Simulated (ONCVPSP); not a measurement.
**Scattering properties, ONCV potential for hydrogen**

ONCVPSP 4.0.1 input, shortened (lines: element, Z, core and valence counts, functional; n l f; lmax; l rc ep ncon nbas qcut; lloc lpopt rc5 dvloc0; l nproj debl; icmod fcfact rcfact), PBE, scalar-relativistic:

```
  H 1.00    0    1        4      upf
    1    0    1.00
    0
    0    0.75    0.00    4    7   10.60
    4    5    0.55    6.00
    0    2    0.50
    0    0.00    0.00
```

The phase is arctan(r·R′/R) of the radial function R(r), unwrapped; energies in Ha, scanned from -2 to 5 Ha. A pole is an energy at which the radial function vanishes at the test radius. The pseudo phase is shifted by a multiple of π to meet the all-electron one at the reference energy, and phase errors are pseudo minus all-electron; the curves can meet again beyond the range given. Levels narrower than the energy grid can be missing from the lists of poles.

```csv
channel,radius (bohr),reference energy (Ha),"poles, all-electron","poles, pseudo",unbroken range about the reference energy with phases within 0.05 rad,phase error 1 Ha above the reference energy (rad)
s,0.76,-0.24,none,none,the whole range,+0.000
```

Phases in the s channel:

| E (Ha) | all-electron | pseudo |
| --- | --- | --- |
| -1.98 | 0.095 | 0.095 |
| -1.62 | -0.056 | -0.056 |
| -1.26 | -0.215 | -0.215 |
| -0.90 | -0.374 | -0.374 |
| -0.54 | -0.528 | -0.528 |
| -0.18 | -0.669 | -0.669 |
| 0.18 | -0.795 | -0.795 |
| 0.54 | -0.905 | -0.905 |
| 0.90 | -1.000 | -1.000 |
| 1.26 | -1.083 | -1.083 |
| 1.62 | -1.154 | -1.154 |
| 1.98 | -1.216 | -1.216 |
| 2.34 | -1.271 | -1.271 |
| 2.70 | -1.319 | -1.319 |
| 3.06 | -1.362 | -1.362 |
| 3.42 | -1.401 | -1.401 |
| 3.78 | -1.436 | -1.436 |
| 4.14 | -1.469 | -1.469 |
| 4.50 | -1.500 | -1.500 |
| 4.86 | -1.528 | -1.528 |

Timing: the ONCVPSP run behind this took 1.4 s of wall time on one thread (processor not recorded).
